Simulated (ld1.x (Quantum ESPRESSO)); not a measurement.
PBE TM dataset for polonium, scalar-relativistic all-electron reference.

- Element: Po (Z = 84)
- Generator: ld1.x (Quantum ESPRESSO) 7.5
- Type: norm-conserving Troullier–Martins (Kleinman–Bylander form)
- Functional: PBE
- Relativity: scalar-relativistic
- Frozen core: [Xe] 4f14 5d10
- Valence charge: 6
- Reference configuration: 6s1.75 6p4.25
- Partial waves: 6p (bound): rc 2.15 bohr; 6s (bound): rc 1.50 bohr
- Local potential: the s channel
- Core correction: none

All-electron outer shells of the reference configuration (PBE, scalar-relativistic, ld1.x):

| shell | level (eV) | outermost node (bohr) | outermost maximum (bohr) |
| --- | --- | --- | --- |
| 5p | -106.62 | 0.47 | 0.83 |
| 5d | -33.63 | 0.50 | 0.99 |
| 6s | -17.16 | 0.96 | 1.79 |
| 6p | -5.79 | 1.11 | 2.30 |

Question: Estimate the cutoffs (Ry, on a coarse ladder) from which the occupation-weighted sum of valence levels, in a spherical-Bessel basis at the reference potential, stays within 10 and 1 mRy of its value at 400 Ry.

Answer: 55 Ry and 120 Ry.

Question: What does a ghost test show?

Answer: No extra level below or beside the all-electron valence levels (p, s, d, f tested).

Question: Which valence shell sets the plane-wave cutoff?

Answer: 6s: its level needs 110 Ry to come within 1 mRy, against 15 Ry for 6p.

Question: Tests: 6s2 6p4; 6s2 6p3; 6s2 6p2; 6s2 6p0; 6s2 6p3.5; 6s1 6p5; 6s2 6p1. Which has the largest error in its energy relative to the reference configuration, and how large is it?

Answer: 6s2 6p0, with +93 meV (all-electron minus pseudo) on +83.48 eV.

The run behind this needed 1.6 s of wall time on one thread (processor not recorded).
